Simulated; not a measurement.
InH2(nPr) (C₃H₉In). Total charge 0; singlet. Geometry PBE0-D4/def2-SVP.

```xyz
13

In   -0.550    2.420    0.543
H     0.485    3.703   -0.015
H    -2.201    2.792    0.950
C     0.185    0.371    0.682
C    -0.102   -0.456   -0.572
C     0.406   -1.888   -0.471
H    -0.285   -0.101    1.561
H     1.270    0.405    0.877
H     0.356    0.022   -1.458
H    -1.188   -0.476   -0.776
H    -0.062   -2.416    0.375
H     0.190   -2.463   -1.386
H     1.496   -1.912   -0.310
```

In the def2 sets In takes a core potential; there is no spin–orbit coupling. LC-ωPBE has ω = 0.4 bohr⁻¹. HSE06 is defined as in plane-wave codes, on full-range PBE exchange.

Task: Estimate the orbital energies around the gap (eV) with PBE0-D4/def2-SVP, HSE06-D4/def2-TZVP, CAM-B3LYP-D4/def2-TZVP, LC-ωPBE/def2-TZVP, ωB97M-V/def2-TZVP.

Result: 
| orbital | PBE0-D4/def2-SVP | HSE06-D4/def2-TZVP | CAM-B3LYP-D4/def2-TZVP | LC-ωPBE/def2-TZVP | ωB97M-V/def2-TZVP |
| --- | --- | --- | --- | --- | --- |
| HOMO−5 | -10.63 | -10.26 | -12.16 | -13.59 | -13.07 |
| HOMO−4 | -10.60 | -10.20 | -12.08 | -13.53 | -12.99 |
| HOMO−3 | -9.50 | -9.12 | -10.96 | -12.32 | -11.85 |
| HOMO−2 | -9.18 | -8.82 | -10.68 | -12.02 | -11.56 |
| HOMO−1 | -7.79 | -7.43 | -9.21 | -10.56 | -10.05 |
| HOMO | -7.08 | -6.69 | -8.38 | -9.69 | -9.23 |
| LUMO | -1.54 | -1.94 | -0.82 | 0.30 | -0.17 |
| LUMO+1 | 0.58 | -0.10 | 1.01 | 2.04 | 1.46 |
| LUMO+2 | 1.61 | 0.76 | 1.83 | 2.60 | 1.94 |
| LUMO+3 | 2.10 | 1.03 | 1.91 | 3.04 | 2.49 |
| LUMO+4 | 2.42 | 1.35 | 2.33 | 3.43 | 2.86 |
| LUMO+5 | 3.12 | 1.63 | 2.53 | 3.51 | 2.92 |

Run times: 5 timed runs behind this (inputs of 13 atoms) needed 1.1 to 7.5 s of wall time each (median 2.5 s), on 4 threads of Arm Neoverse V2. Of these: PBE0-D4/def2-SVP single point, 1.1 s; LC-wPBE/def2-TZVP single point, 2.2 s; CAM-B3LYP-D4/def2-TZVP single point, 2.6 s; wB97M-V/def2-TZVP single point, 7.5 s. The times give a sense of scale, and aren't a controlled comparison. The hosts were shared with other jobs. The program was a development build.
